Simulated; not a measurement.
Program: an electronic-structure code.

Input:

```yaml
crystal:
  periodic: [false, false, false]
  atoms:
    - { symbol: Ga, position_ang: [-0.084078, 0.298577, 0.198779] }
    - { symbol: H, position_ang: [0.593942, 1.211622, 1.38672] }
    - { symbol: C, position_ang: [0.257497, 0.925678, -1.646165] }
    - { symbol: C, position_ang: [-1.29063, -1.139683, 0.823108] }
    - { symbol: H, position_ang: [1.848583, 0.28104, 1.38843] }
    - { symbol: F, position_ang: [2.239839, -0.503691, 0.974718] }
    - { symbol: H, position_ang: [-0.038577, 1.980002, -1.754926] }
    - { symbol: H, position_ang: [1.335417, 0.867047, -1.858378] }
    - { symbol: H, position_ang: [-0.279493, 0.333218, -2.398888] }
    - { symbol: H, position_ang: [-2.149509, -0.707805, 1.359887] }
    - { symbol: H, position_ang: [-0.759261, -1.79307, 1.530211] }
    - { symbol: H, position_ang: [-1.673731, -1.752937, -0.003497] }
basis:
  gaussian: { orbitals: def2-mTZVP }
hamiltonian:
  xc: pbe
neb:
  order_check: false
  images: 0
  f_tol: 0.05
  max_iterations: 8
  initial_path: linear
  final_atoms:
    - { symbol: Ga, position_ang: [0.19800468, -0.4472844, -0.25657942] }
    - { symbol: H, position_ang: [1.11848131, 1.67527217, 2.12538037] }
    - { symbol: C, position_ang: [0.30043363, 0.86414651, -1.72811941] }
    - { symbol: C, position_ang: [-1.27407823, -1.24200675, 0.79057505] }
    - { symbol: H, position_ang: [1.57865262, 1.11041644, 1.93803912] }
    - { symbol: F, position_ang: [1.81560399, -1.09435497, 0.21815253] }
    - { symbol: H, position_ang: [-0.18909033, 1.80816617, -1.44751858] }
    - { symbol: H, position_ang: [1.34800952, 1.06821919, -1.98264181] }
    - { symbol: H, position_ang: [-0.21121251, 0.48087578, -2.62346413] }
    - { symbol: H, position_ang: [-2.06407089, -0.50805907, 1.0022788] }
    - { symbol: H, position_ang: [-0.89082544, -1.64502333, 1.73676949] }
    - { symbol: H, position_ang: [-1.72990936, -2.07036974, 0.22712698] }
```

Run as:

```bash
$ dft run input.yaml --threads 2 --pin off --max-ram 3072MiB --backend cpu --events-out ev --progress --plain --runs-dir out
```

Problem. What does the program answer?

Solution. The program refused the input.

```
Error: invalid value for `neb.images`: must be ≥ 1; got 0
```

The PBE/def2-mTZVP path search behind this (12 atoms in its input) lasted 0.03 s of wall time on 2 threads of Arm Neoverse V1. The host was shared, and the program was a development build.
